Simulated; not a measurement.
The mean radii <r> (bohr) of the occupied orbitals of an atom or ion are listed with their occupations. Calculated with a radial shooting solver on a logarithmic mesh with Libxc functionals: Dirac Kohn-Sham, exchange-only B88, spin-unpolarised, spherical densities, finite nucleus; Fermi nuclear charge, rms radius of each element as measured or else 0.836 A^(1/3) + 0.57 fm.

| orbital | occ. | <r> |
|---|---|---|
| 1s1/2 | 2 | 0.01323 |
| 2s1/2 | 2 | 0.05470 |
| 2p1/2 | 2 | 0.04412 |
| 2p3/2 | 4 | 0.05463 |
| 3s1/2 | 2 | 0.1425 |
| 3p1/2 | 2 | 0.1336 |
| 3p3/2 | 4 | 0.1525 |
| 3d3/2 | 4 | 0.1313 |
| 3d5/2 | 6 | 0.1369 |
| 4s1/2 | 2 | 0.3092 |
| 4p1/2 | 2 | 0.3070 |
| 4p3/2 | 4 | 0.3440 |
| 4d3/2 | 4 | 0.3398 |
| 4d5/2 | 6 | 0.3508 |
| 4f5/2 | 6 | 0.3380 |
| 4f7/2 | 8 | 0.3433 |
| 5s1/2 | 2 | 0.6403 |
| 5p1/2 | 2 | 0.6641 |
| 5p3/2 | 4 | 0.7439 |
| 5d3/2 | 4 | 0.8289 |
| 5d5/2 | 6 | 0.8572 |
| 6s1/2 | 2 | 1.424 |
| 6p1/2 | 2 | 1.598 |
| 6p3/2 | 4 | 1.860 |
| 7s1/2 | 1 | 3.847 |
| 5f5/2 | 6 | 1.418 |

Name the element and its charge. Open shells, if any, fill j = l - 1/2 first.

Answer. Z = 94, plutonium, charge +1: Pu+ in [Rn] 5f6 7s1. The 1s radius gives Z: for a bare nucleus <r> = (2 gamma + 1)/(2Z) with gamma = sqrt(1 - (Z/c)^2), 0.01306 bohr for Z = 94, and screening makes it slightly larger (0.01323 here). The occupations add up to 93, and the charge is Z minus that.

The run behind this took 0.19 s on one thread (processor not recorded).
